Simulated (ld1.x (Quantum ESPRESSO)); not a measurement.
## Building the ultrasoft potential for rhodium (Rh) (PBEsol, fully relativistic).

Input for ld1.x (Quantum ESPRESSO) 7.5:

```
&input
   title='Rh', zed=45., rel=2, dft='PBESOL', iswitch=3,
   config='[Kr] 4d8 5s1 5p0', rel_dist='average',
   nld=5, rlderiv=2.45, eminld=-8.0, emaxld=5.0, deld=0.04
 /
 &inputp
   pseudotype=3, tm=.true., lloc=-1, rcloc=2.00,
   nlcc=.false.,
   which_augfun='PSQ', rmatch_augfun_nc=.true.,
   file_pseudopw='Rh.UPF', file_wfcaegen='ae.wfc', file_wfcncgen='nc.wfc', file_beta='beta', file_chi='chi', file_wfcusgen='us.wfc'
 /
6
4S  1  0   2.00   0.00  1.55  1.65  0.0
5S  2  0   1.00   0.00  1.55  1.65  0.0
4P  2  1   6.00   0.00  1.95  2.25  0.0
5P  3  1   0.00   0.00  1.95  2.25  0.0
4D  3  2   8.00   0.00  1.45  1.55  0.0
4D  3  2   0.00   2.95  1.45  1.55  0.0
 &test
   configts(1)='4s2 4p6 4d8 5s1 5p0'
 /
```

Command:

```bash
ld1.x < Rh.in > Rh.out
```

Resulting log (shortened: banner, matrices, multipoles, cross overlaps and the repeated all-electron block are left out):

```
Program LD1 v.7.5
     --------------------------- All-electron run ----------------------------

     Rh
     dirac relativistic calculation

     atomic number is 45.00
     dft =PBESOL   lsd =0 sic =0 latt =0  beta=0.20 tr2=1.0E-14
     Exchange-correlation= PBESOL
                           (   1   4  10   8   0   0   0)
     mesh =1233 r(mesh) =  98.82371 a.u. xmin = -7.00 dx = 0.01250
     1 Ry =  13.60569312 eV, c = 137.03599908

     n l j   nl                  e(Ry)          e(Ha)          e(eV)
     Spin orbit split results
     1 0 0.5 1S 1( 2.00)     -1691.4213      -845.7106    -23012.9588
     2 0 0.5 2S 1( 2.00)      -245.1734      -122.5867     -3335.7545
     2 1 0.5 2P 1( 2.00)      -227.0355      -113.5177     -3088.9748
     2 1 1.5 2P 1( 4.00)      -216.4158      -108.2079     -2944.4868
     3 0 0.5 3S 1( 2.00)       -43.7950       -21.8975      -595.8616
     3 1 0.5 3P 1( 2.00)       -36.6970       -18.3485      -499.2876
     3 1 1.5 3P 1( 4.00)       -34.8697       -17.4349      -474.4267
     4 0 0.5 4S 1( 2.00)        -6.0552        -3.0276       -82.3847
     4 1 0.5 4P 1( 2.00)        -3.8989        -1.9495       -53.0473
     4 1 1.5 4P 1( 4.00)        -3.6111        -1.8055       -49.1312
     3 2 1.5 3D 1( 4.00)       -22.2923       -11.1462      -303.3022
     3 2 2.5 3D 1( 6.00)       -21.9318       -10.9659      -298.3973
     4 2 1.5 4D 1( 3.20)        -0.4551        -0.2275        -6.1917
     4 2 2.5 4D 1( 4.80)        -0.4262        -0.2131        -5.7992
     5 0 0.5 5S 1( 1.00)        -0.3179        -0.1590        -4.3258
     5 1 0.5 5P 1( 0.00)        -0.0642        -0.0321        -0.8740
     5 1 1.5 5P 1( 0.00)        -0.0561        -0.0280        -0.7627
     Averaged results
     1 0     1S 1( 2.00)     -1691.4213      -845.7106    -23012.9588
     2 0     2S 1( 2.00)      -245.1734      -122.5867     -3335.7545
     2 1     2P 1( 6.00)      -219.9557      -109.9778     -2992.6495
     3 0     3S 1( 2.00)       -43.7950       -21.8975      -595.8616
     3 1     3P 1( 6.00)       -35.4788       -17.7394      -482.7137
     4 0     4S 1( 2.00)        -6.0552        -3.0276       -82.3847
     4 1     4P 1( 6.00)        -3.7070        -1.8535       -50.4366
     3 2     3D 1(10.00)       -22.0760       -11.0380      -300.3593
     4 2     4D 1( 8.00)        -0.4378        -0.2189        -5.9562
     5 0     5S 1( 1.00)        -0.3179        -0.1590        -4.3258
     5 1     5P 1( 0.00)        -0.0588        -0.0294        -0.7998

     final scf error:  7.0E-15 reached in  25 iterations

     Etot =   -9565.276295 Ry,   -4782.638148 Ha, -130142.213907 eV

     Ekin =    9971.544901 Ry,    4985.772450 Ha,  135669.779879 eV
     Encl =  -23162.681670 Ry,  -11581.340835 Ha, -315144.338712 eV
     Eh   =    3898.607061 Ry,    1949.303530 Ha,   53043.251274 eV
     Exc  =    -272.746586 Ry,    -136.373293 Ha,   -3710.906348 eV

     normalization and overlap integrals

     s(1S/1S) =  1.000000  <r> =   0.0326  <r2> =    0.0014  r(max) =   0.0211
     s(2S/2S) =  1.000000  <r> =   0.1416  <r2> =    0.0237  r(max) =   0.1201
     s(2P/2P) =  1.000000  <r> =   0.1203  <r2> =    0.0178  r(max) =   0.0936
     s(2P/2P) =  1.000000  <r> =   0.1252  <r2> =    0.0191  r(max) =   0.0971
     s(3S/3S) =  1.000000  <r> =   0.3907  <r2> =    0.1749  r(max) =   0.3520
     s(3P/3P) =  1.000000  <r> =   0.3833  <r2> =    0.1710  r(max) =   0.3390
     s(3P/3P) =  1.000000  <r> =   0.3940  <r2> =    0.1805  r(max) =   0.3476
     s(4S/4S) =  1.000000  <r> =   0.9801  <r2> =    1.0898  r(max) =   0.8766
     s(4P/4P) =  1.000000  <r> =   1.0607  <r2> =    1.2915  r(max) =   0.9216
     s(4P/4P) =  1.000000  <r> =   1.0923  <r2> =    1.3702  r(max) =   0.9568
     s(3D/3D) =  1.000000  <r> =   0.3685  <r2> =    0.1624  r(max) =   0.2882
     s(3D/3D) =  1.000000  <r> =   0.3719  <r2> =    0.1653  r(max) =   0.2918
     s(4D/4D) =  1.000000  <r> =   1.5771  <r2> =    3.1085  r(max) =   1.1398
     s(4D/4D) =  1.000000  <r> =   1.6047  <r2> =    3.2279  r(max) =   1.1541
     s(5S/5S) =  1.000000  <r> =   3.2750  <r2> =   12.4554  r(max) =   2.6336
     s(5P/5P) =  1.000000  <r> =   5.1077  <r2> =   31.7361  r(max) =   3.6908
     s(5P/5P) =  1.000000  <r> =   5.3578  <r2> =   34.9704  r(max) =   3.8800

     ------------------------ End of All-electron run ------------------------

     --------------------- Generating US pseudopotential ---------------------

      Generating local potential from pseudized AE potential:
      Matching radius rcloc =   2.0000

      Local pseudo, rcloc= 2.000 Estimated cut-off energy=     6.30 Ry

     Fully relativistic calculation: |psi|^2

     Wfc 4S LC norm =  0.99962142 SC norm =  0.00037856 missing  0.00000002

     Wfc 5S LC norm =  0.99996536 SC norm =  0.00003207 missing  0.00000257

     Wfc 4P LC norm =  0.99967538 SC norm =  0.00032459 missing  0.00000003

     Wfc 4P LC norm =  0.99969121 SC norm =  0.00030867 missing  0.00000012

     Wfc 5P LC norm =  0.99998657 SC norm =  0.00001289 missing  0.00000053

     Wfc 5P LC norm =  0.99998790 SC norm =  0.00000932 missing  0.00000279

     Wfc 4D LC norm =  0.99983469 SC norm =  0.00016529 missing  0.00000002

     Wfc 4D LC norm =  0.99983922 SC norm =  0.00015830 missing  0.00000248
      Wfc-us  4S rcutus= 1.638  Estimated cut-off energy=    20.68 Ry
      Wfc-us  5S rcutus= 1.638  Estimated cut-off energy=    41.85 Ry
      Wfc-us  4P rcutus= 2.267  Estimated cut-off energy=    17.43 Ry
      Wfc-us  4P rcutus= 2.267  Estimated cut-off energy=    17.33 Ry
      Wfc-us  5P rcutus= 2.267  Estimated cut-off energy=    13.32 Ry
      Wfc-us  5P rcutus= 2.267  Estimated cut-off energy=    13.17 Ry
      Wfc-us  4D rcutus= 1.558  Estimated cut-off energy=    47.12 Ry
      Wfc-us  4D rcutus= 1.558  Estimated cut-off energy=    47.06 Ry
      Wfc-us  4D rcutus= 1.558  Estimated cut-off energy=    72.46 Ry
      Wfc-us  4D rcutus= 1.558  Estimated cut-off energy=    71.45 Ry

     Q pseudized with Bessel functions
     Expected ecutrho=     238.9257 due to l1=  2   l2=  2

     ------------------- End of pseudopotential generation -------------------

     Computing logarithmic derivative in   2.45864
     Computing logarithmic derivative in   2.45864
     Computing the partial wave expansion
     R is outside the sphere for l=    0 j= 0.50
     R is outside the sphere for l=    0 j= 0.50
     R is outside the sphere for l=    1 j= 0.50
     R is outside the sphere for l=    1 j= 0.50
     R is outside the sphere for l=    1 j= 1.50
     R is outside the sphere for l=    1 j= 1.50
     R is outside the sphere for l=    2 j= 1.50
     R is outside the sphere for l=    2 j= 1.50
     R is outside the sphere for l=    2 j= 2.50
     R is outside the sphere for l=    2 j= 2.50

     ---------------------- Testing the pseudopotential ----------------------

     Rh
     dirac relativistic calculation

     atomic number is 45.00   valence charge is 17.00
     dft =PBESOL   lsd =0 sic =0 latt =0  beta=0.20 tr2=1.0E-14
     mesh =1233 r(mesh) =  98.82371 xmin = -7.00 dx = 0.01250

     n l  j  nl             e AE (Ry)       e PS (Ry)    De AE-PS (Ry)
     1 0 0.5 4S   1( 2.00)       -6.05517       -6.05517       -0.00000
     2 1 0.5 4P   1( 2.00)       -3.89890       -3.89890        0.00000
     2 1 1.5 4P   1( 4.00)       -3.61108       -3.61108        0.00000
     3 2 1.5 4D   1( 3.20)       -0.45508       -0.45508       -0.00000
     3 2 2.5 4D   1( 4.80)       -0.42623       -0.42623        0.00000
     2 0 0.5 5S   1( 1.00)       -0.31794       -0.31794        0.00000
     3 1 0.5 5P   1( 0.00)       -0.06424       -0.06424       -0.00000
     3 1 1.5 5P   1( 0.00)       -0.05606       -0.05606        0.00000

     eps = 5.8E-15  iter =  4

     Etot =   -9565.276295 Ry,   -4782.638148 Ha, -130142.213907 eV
     Etotps =  -225.908699 Ry,    -112.954349 Ha,   -3073.644426 eV

     Ekin =      55.009752 Ry,      27.504876 Ha,     748.445810 eV
     Encl =    -446.270203 Ry,    -223.135102 Ha,   -6071.815433 eV
     Ehrt =     194.634541 Ry,      97.317270 Ha,    2648.137831 eV
     Ecxc =     -22.258865 Ry,     -11.129432 Ha,    -302.847286 eV
     Epseu=      -7.023924 Ry,      -3.511962 Ha,     -95.565349 eV

     ---------------------- End of pseudopotential test ----------------------
```

The ghost test of this file was not conclusive. Its overlap operator is not positive definite in a basis up to 400 Ry (lowest eigenvalue s -0.07), so the file is unfit for use: the generalised eigenproblem breaks down once the basis is large enough, and its test numbers describe a broken file.

Generation and configuration tests took about 4.1 s on one core of a shared server CPU.
